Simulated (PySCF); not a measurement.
C3H9NSi.
Numbering: `[CH3:1]/[CH:2]=[N:3]/[SiH2:4][CH3:5]` (hydrogens: H6, H7, H8 on C1; H9 on C2; H10, H11 on Si4; H12, H13, H14 on C5)

Structure used (GFN2-xTB), in Å, numbered top down from 1:
```
atom  x, y, z in Å
C1     2.6312    0.2877    0.0401
C2     1.3819   -0.0920    0.7573
N3     0.3124   -0.3217    0.1527
Si4   -1.2725   -0.7928    0.6210
C5    -2.4215    0.5383   -0.0868
H6     3.3890   -0.4781    0.2029
H7     2.4405    0.3895   -1.0241
H8     3.0174    1.2240    0.4396
H9     1.4823   -0.1561    1.8509
H10   -1.5266   -0.9459    2.0641
H11   -1.4477   -2.0799   -0.0548
H12   -2.2908    0.6317   -1.1602
H13   -2.2367    1.5134    0.3546
H14   -3.4595    0.2815    0.1007
```

The closed-shell ground state was solved at several levels (PySCF, density fitting, gas phase, non-relativistic).

```
            level  basis functions  HOMO (eV)  LUMO (eV)  gap (eV)  dipole (D)
wB97X-D/def2-SVPD              176      -8.67       1.39     10.06        1.51
    PBE0/pcSseg-1              137      -6.76      -0.35      6.41        1.47
```

**Question.** What might PBE0/def2-SVPD (176 basis functions) give for the same quantities?

**Answer.** HOMO -6.79 eV, LUMO -0.45 eV, gap 6.34 eV, dipole 1.45 D.

**Question.** Over all these levels, which gives the widest orbital gap and which the narrowest?

**Answer.** wB97X-D/def2-SVPD (range-separated hybrid) has the widest, 10.06 eV, and PBE0/def2-SVPD (global hybrid, 25 % exact exchange) the narrowest, 6.34 eV. The two share the basis. From the narrowest to the widest the HOMO moves by -1.88 eV and the LUMO by +1.84 eV.

**Question.** How far do the dipole and the HOMO energy spread over the levels?

**Answer.** The dipole runs from 1.45 to 1.51 D (mean 1.48 D) and the HOMO from -8.67 to -6.76 eV.

One conformer stands for the species.

Wall time of the runs with 14 atoms in the input: PBE0/pcSseg-1 NMR shielding, 20 s; TDDFT PBE0/def2-SVPD, 28 s; TDDFT wB97X-D/def2-SVPD, 40 s. They ran on one thread of Arm Neoverse N1. The times give a sense of scale, and aren't a controlled comparison. The hosts were shared with other jobs, which can slow a run.
